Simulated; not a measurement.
Reactions of `C[SiH](O)F`.

Gas-phase electronic energies from the program, PBE0-D4/def2-TZVP geometries. CBS: MP2 limit from def2 TZ/QZ plus the TZ coupled-cluster correction, frozen cores. This one scheme is used for every species, atoms too. Double bonds are as drawn, so ΔE can hold a change between cis and trans. DFT in def2-TZVPP. Open shells (•) are unrestricted, without spin–orbit coupling. Spin–orbit coupling would lower the free atoms: a little for Cl. For Ge outer-core shells are correlated without core-valence functions, so the limit isn't a true one: a few kJ/mol of doubt a bond, and 10 to 20 or more in all where bonds break to atoms. Scalar relativity is left out up to krypton. Each species was taken in one conformer, which may not be the lowest.

```
                                                             reaction  HF/CBS(def2) (kcal/mol)  ωB97X-V (kcal/mol)  ωB97M-V (kcal/mol)
              `C[SiH](O)F` + `F[C](F)F`• → `C[SiH]([O])F`• + `FC(F)F`                      2.6                11.7                11.3
                           `C[SiH](O)F` + CH₃OH → `C[SiH](F)CO` + H₂O                     35.9                30.0                29.9
                     `C[SiH](O)F` + `[ZnH2]` → `C[SiH](F)[ZnH]` + H₂O                     31.5                26.8                27.3
                              `C[SiH](O)F` + PH₃ → `C[SiH](O)P` + H–F                     41.4                34.0                34.4
                `C[SiH](O)F` + `N[SiH2]F` → `C[SiH](F)N[SiH2]F` + H₂O                     11.4                 9.2                 9.0
                              `C[SiH](O)F` + Cl• → `C[Si](O)F`• + HCl                      3.7                -5.8                -6.0
                     `C[SiH](O)F` + `[OH]`• → `[CH2][SiH](O)F`• + H₂O                     -6.4               -14.2               -15.1
  `C[SiH](O)F` + `F/C=[CH]/[AlH2]` → `C/[C]([AlH2])=C\F` + `O[SiH2]F`                     12.7                12.4                13.2
`C[SiH](O)F` + `[SiH3][NH][GeH3]` → `C[N]([SiH3])[GeH3]` + `O[SiH2]F`                     22.5                21.9                22.9
             `C[SiH](O)F` + `[OH][GeH3]` → `O[SiH](F)[O][GeH3]` + CH₄                    -37.7               -32.7               -32.8
```

Task: Give the CCSD(T)/CBS values in the same order. (Best estimate.)

Result: the program gave: 13.6, 29.9, 25.7, 32.6, 7.9, -6.4, -17.5, 12.5, 22.1, -33.4 kcal/mol.

Largest T1 diagnostic: 0.017, for `C[SiH]([O])F`•.

Wall-clock times of runs on species here (2 to 13 atoms): PBE0-D4/def2-TZVPP single point (26 runs), 0.15 to 20 s each on 2 to 4 threads, plus one NVIDIA H100 GPU for one of the runs; wB97X-V/def2-TZVPP single point (26 runs), 0.4 to 31 s each on 2 to 4 threads, plus one NVIDIA H100 GPU for one of the runs; PBE0-D4/def2-TZVP relaxation (26 runs), 0.65 s to 3 min each on 2 to 4 threads, plus one NVIDIA H100 GPU for one of the runs; PBE0-D4/def2-TZVP vibrational analysis (22 runs), 0.8 s to 9.5 min each on 2 to 4 threads, plus one NVIDIA H100 GPU for one of the runs. They ran on various AMD EPYC, Arm Neoverse and Intel Xeon processors (where recorded). Some hosts and some GPUs were shared, and the program was a development build.
